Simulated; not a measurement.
Spin polarisation of the 6d4 shell in Hs3+. Start: [Rn] 5f14 6d(up 2, down 2) 7s(up 0.5, down 0.5); electrons of 6d are moved from spin down to spin up, other shells keep equal spins. Method: scalar-relativistic Kohn-Sham, PBEsol, spin-polarised, spherical densities, finite nucleus; Fermi nuclear charge, rms radius of each element as measured or else 0.836 A^(1/3) + 0.57 fm; computed with a radial shooting solver on a logarithmic mesh with Libxc functionals.

\begin{tabular}{lrrrr}
moment (Bohr magnetons) & E - E(0) (eV) & e(6d up) (eV) & e(6d down) (eV) & 7s down minus up (eV) \\ \hline
0 & 0.000 & -34.118 & -34.118 & 0.000 \\
1 & -0.173 & -34.447 & -33.753 & 0.601 \\
2 & -0.695 & -34.746 & -33.348 & 1.211 \\
3 & -1.573 & -35.014 & -32.898 & 1.838 \\
4 & -2.813 & -35.255 & -32.402 & 2.483 \\
\end{tabular}

At moment 4 the spin-polarisation energy is -2.813 eV and the 6d exchange splitting 2.853 eV, that is 0.713 eV per Bohr magneton; E = -I m^2/4 would give I = 0.703 eV.

Timing: 5 timed runs behind this took 0.57 to 0.6 s of wall time each (median 0.59 s), on one thread (processor not recorded).
